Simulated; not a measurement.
Starting geometry of a relaxation: C2H9ClSi2 (intended: SMILES C[C@@H]([SiH3])[SiH2]Cl), flat 2D drawing taken as the geometry.

```xyz
14

C      0.1994    -1.2832     0.0000
C     -0.1208     0.5314     0.0000
Si    -1.9354     0.2112     0.0000
Si     1.6938     0.8516     0.0000
Cl     3.5084     1.1717     0.0000
H     -0.8628    -1.6081     0.0000
H      1.3094    -1.2249     0.0000
H      0.3924    -2.3772     0.0000
H     -0.3137     1.6248     0.0000
H     -1.8583    -1.2572     0.0000
H     -2.1909     1.6592     0.0000
H     -3.3836    -0.0443     0.0000
H      2.1239    -0.5547     0.0000
H      1.4382     2.2998     0.0000
```
Charge 0, spin multiplicity 1.

Q: What does the optimisation end at, by PBE0-D3(BJ)/def2-TZVP, restricted as run?

A: After 52 energy evaluations the energy has fallen by 346.9 kcal/mol and it ends as a complex of CH5ClSi2 + CH4 (closest contact H6···H10 2.9 Å), SMILES C.[SiH3]/C=[SiH]\Cl. Against the intended bonding: No longer counted as bonds: C1–C2 (1.84 → 4.06 Å) (as at the start), Si4–H13 (1.47 → 3.91 Å). Newly counted as bonds: C1–H13 (2.06 → 1.09 Å). The end point (C1): minimum of the loosely bound pieces.

Final geometry:
```xyz
14

C      0.8520    -2.1847     0.4453
C     -0.4784     1.6534     0.3566
Si    -1.7987     0.6838    -0.4750
Si     1.1474     1.7666    -0.0964
Cl     1.9508     0.8380    -1.7076
H      0.4303    -2.0714    -0.5530
H      0.4024    -1.4492     1.1120
H      0.6449    -3.1878     0.8168
H     -0.7321     2.2247     1.2485
H     -1.2532     0.0181    -1.6867
H     -2.9332     1.5575    -0.8857
H     -2.3537    -0.3637     0.4274
H      1.9300    -2.0292     0.4013
H      2.1913     2.5440     0.5967
```

Another start of this set ends 36.6 kcal/mol lower at this level (the intended structure, SMILES C[C@@H]([SiH3])[SiH2]Cl; C1). The run left the plane of its flat start without a push: numerical noise or an electronic solution of lower symmetry broke it. Distances between the pieces and their soft modes are only loosely converged. Bonds are judged by distance (1.2 times the sum of covalent radii, 1.32 for bridging hydrogen, 1.5 where pieces are held stiffly; atoms across a flat four-ring of two O, N, S or halogen bridges, and doubly bridged s-block atoms, are not joined).
